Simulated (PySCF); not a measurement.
Isomers of C8H18, mass 114.141 u with the commonest isotopes. Theory: PBE0-D3(BJ)/def2-SVP geometry optimisation, gas phase (PySCF 2.14.0). One conformer each, none proved a minimum here; rigid rotors.

Problem. Order these by out-of-plane moment Σ m c² = (Ia + Ib − Ic)/2, largest first.
A. `CC(C)(C)C(C)(C)C` (tetramethylbutane)
B. `[CH3:1][CH:2]([CH3:3])[CH:4]([CH3:5])[CH:6]([CH3:7])[CH3:8]` with C1–C2–C4–C5 59°, C2–C4–C6–C7 -63°
C. `[CH3:1][CH:2]([CH3:3])[CH2:4][C:5]([CH3:6])([CH3:7])[CH3:8]` with C1–C2–C4–C5 174° (2,2,4-trimethylpentane)
D. `[CH3:1][CH2:2][C:3]([CH3:4])([CH3:5])[CH:6]([CH3:7])[CH3:8]` with C1–C2–C3–C4 -65°, C2–C3–C6–C7 53° (2,3,3-trimethylpentane)

Solution. A (108.58 u·Å²), D (82.27 u·Å²), C (63.50 u·Å²), B (56.79 u·Å²).

Problem. Order these by radius of gyration √(Σ m r²/M), smallest first.
A. `[CH3:1][CH2:2][C:3]([CH3:4])([CH3:5])[CH:6]([CH3:7])[CH3:8]` with C1–C2–C3–C4 -65°, C2–C3–C6–C7 53°
B. `CC(C)(C)C(C)(C)C` (tetramethylbutane)
C. `[CH3:1][CH:2]([CH3:3])[CH2:4][C:5]([CH3:6])([CH3:7])[CH3:8]` with C1–C2–C4–C5 174° (2,2,4-trimethylpentane)
D. `[CH3:1][CH:2]([CH3:3])[CH:4]([CH3:5])[CH:6]([CH3:7])[CH3:8]` with C1–C2–C4–C5 59°, C2–C4–C6–C7 -63° (2,3,4-trimethylpentane)

Solution. B (1.897 Å), A (1.985 Å), D (2.101 Å), C (2.133 Å).

Problem. Order these by rotational constant B, largest first.
A. `[CH3:1][CH:2]([CH3:3])[CH2:4][C:5]([CH3:6])([CH3:7])[CH3:8]` with C1–C2–C4–C5 174°
B. `[CH3:1][CH:2]([CH3:3])[CH:4]([CH3:5])[CH:6]([CH3:7])[CH3:8]` with C1–C2–C4–C5 59°, C2–C4–C6–C7 -63°
C. `CC(C)(C)C(C)(C)C` (tetramethylbutane)

Solution. C (1673 MHz), B (1345 MHz), A (1224 MHz).

```tsv
SMILES	point group	Ia (u·Å²)	Ib (u·Å²)	Ic (u·Å²)	κ	μa (D)	μb (D)	μc (D)
CC(C)C(C)C(C)C	C1	184.90	375.85	447.16	-0.73	0.02	0.07	0.01
CC(C)(C)C(C)(C)C	D3	217.23	302.13	302.19	-1.00	0.00	0.00	0.00
CCC(C)(C)C(C)C	C1	224.58	307.34	367.39	-0.39	0.04	0.05	0.04
CC(C)CC(C)(C)C	C1	169.83	412.93	455.75	-0.88	0.04	0.00	0.11
```

Time and hardware: 4 timed runs behind this (PBE0-D3(BJ)/def2-SVP geometry optimisation; inputs of 26 atoms) took 99 s to 2.4 min of wall time each, on one thread of AMD EPYC 9R45 or Arm Neoverse V2 (where recorded). Some hosts were shared with other jobs.
